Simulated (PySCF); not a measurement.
Question: Give a PBE0-D3(BJ)/def2-SVP geometry of `C1[C@H]2[C@@H]3[C@H]2[C@@H]2[C@H]1[C@H]32` (quadricyclane).

Answer: 
```xyz
15
C7H8 angstrom
C     -1.0344   -0.9803   -0.1796
C      0.4643   -1.1135   -0.0636
C      1.0360    0.0037    0.7747
C      1.1563    0.0525   -0.7265
C      0.0817    1.1558   -0.7768
C     -1.1316    0.5251   -0.1385
C     -0.0386    1.1070    0.7245
H     -1.4204   -1.3993   -1.1233
H     -1.5636   -1.4570    0.6617
H      0.9593   -2.0873   -0.0555
H      1.8107   -0.1234    1.5316
H      2.0420   -0.0297   -1.3572
H      0.0529    2.0130   -1.4503
H     -2.0908    1.0444   -0.1986
H     -0.1788    1.9193    1.4383
```

Orientation and origin are arbitrary. Atoms count from 1 in this order. All internal angles of the 4-membered ring C3–C4–C5–C7 are 90.0° (sum 360°, against 360° for a flat polygon); it is planar, 0.00 Å rms from its mean plane, widest ring torsion 0°. The 3-membered ring C2–C3–C4 has internal angles of 59.9° to 60.1°. The 3-membered ring C5–C6–C7 has internal angles of 59.9° to 60.1°. The 10 C–C bonds span 1.507 Å (C5–C7, drawn single) to 1.541 Å (C3–C7, drawn single), a spread of 0.034 Å.

Bonds between heavy atoms (Å): C1–C2 1.509, C2–C3 1.509, C3–C4 1.507, C4–C5 1.541, C5–C6 1.509, C6–C7 1.509, C1–C6 1.509, C2–C4 1.509, C5–C7 1.507, C3–C7 1.541.

Method: PySCF 2.14.0, PBE0-D3(BJ)/def2-SVP geometry optimisation, gas phase.

Point group: C2v (tolerance 0.08 Å). No frequency check.

Hardware: one thread, Arm Neoverse N1 (shared host). Cost: 46 s wall. That covers the optimisation of the geometry.
